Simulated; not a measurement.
All-electron atom: the americium ion Am2+ in [Hg] 5f7 6p5.75 6d0.25 (fractional occupations, a model configuration).

All-electron calculation, Dirac Kohn-Sham, exchange-only B88, spin-unpolarised, spherical densities, point nucleus; open shells fill j = l - 1/2 first. Program: a radial shooting solver on a logarithmic mesh with Libxc functionals.

Energy parts (eV):
total: -830393.21
kinetic: 1038982.35
electron-nucleus: -2162658.89
Hartree: 307009.64
exchange: -13726.31

Orbitals (lengths in bohr, moments of r in powers of bohr; <r^-3> diverges for s and p1/2; r(90%) holds 90 % of the orbital's charge):
| orbital | occ. | eigenvalue (eV) | <r^2> | r(90%) | <r^-3> |
|---|---|---|---|---|---|
| 1s1/2 | 2 | -125359.1 | 0.0002382 | 0.0241 | - |
| 2s1/2 | 2 | -23708.18 | 0.003491 | 0.0852 | - |
| 2p1/2 | 2 | -22876.68 | 0.002390 | 0.0736 | - |
| 2p3/2 | 4 | -18376.52 | 0.003552 | 0.0878 | 39740 |
| 3s1/2 | 2 | -6053.455 | 0.02262 | 0.207 | - |
| 3p1/2 | 2 | -5677.065 | 0.02027 | 0.199 | - |
| 3p3/2 | 4 | -4631.281 | 0.02635 | 0.226 | 9995 |
| 3d3/2 | 4 | -4046.031 | 0.01969 | 0.201 | 1785 |
| 3d5/2 | 6 | -3837.975 | 0.02130 | 0.209 | 1347 |
| 4s1/2 | 2 | -1578.843 | 0.1042 | 0.435 | - |
| 4p1/2 | 2 | -1407.975 | 0.1036 | 0.437 | - |
| 4p3/2 | 4 | -1130.891 | 0.1304 | 0.489 | 2684 |
| 4d3/2 | 4 | -862.1572 | 0.1287 | 0.495 | 452.9 |
| 4d5/2 | 6 | -811.8076 | 0.1370 | 0.510 | 332.3 |
| 4f5/2 | 6 | -458.0342 | 0.1282 | 0.512 | 83.70 |
| 4f7/2 | 8 | -444.5534 | 0.1323 | 0.519 | 77.99 |
| 5s1/2 | 2 | -363.6426 | 0.4389 | 0.884 | - |
| 5p1/2 | 2 | -295.7918 | 0.4738 | 0.924 | - |
| 5p3/2 | 4 | -227.6479 | 0.5974 | 1.04 | 656.8 |
| 5d3/2 | 4 | -128.9457 | 0.7453 | 1.18 | 92.79 |
| 5d5/2 | 6 | -118.8310 | 0.7982 | 1.22 | 66.92 |
| 6s1/2 | 2 | -63.2932 | 2.158 | 1.98 | - |
| 6p1/2 | 2 | -43.7179 | 2.724 | 2.25 | - |
| 6p3/2 | 3.75 | -33.0809 | 3.693 | 2.62 | 96.47 |
| 5f5/2 | 6 | -15.5872 | 2.164 | 2.16 | 7.646 |
| 5f7/2 | 1 | -14.4298 | 2.344 | 2.25 | 6.845 |
| 6d3/2 | 0.25 | -12.9708 | 8.647 | 4.16 | 6.255 |
| 6d5/2 | 0 | -12.3107 | 9.482 | 4.35 | 4.306 |

The highest occupied level is 6d3/2 at -12.971 eV. The density falls to 0.001 e/bohr^3 at r = 3.82 bohr. Summed over all electrons, <r^2> = 57.62 bohr^2, which gives a Langevin (diamagnetic) susceptibility term of -45.6 x 10^-6 cm^3/mol.

The calculation behind this took 0.22 s of wall time on one thread of AMD EPYC 7R43. The host was shared with other jobs, which can slow a run.
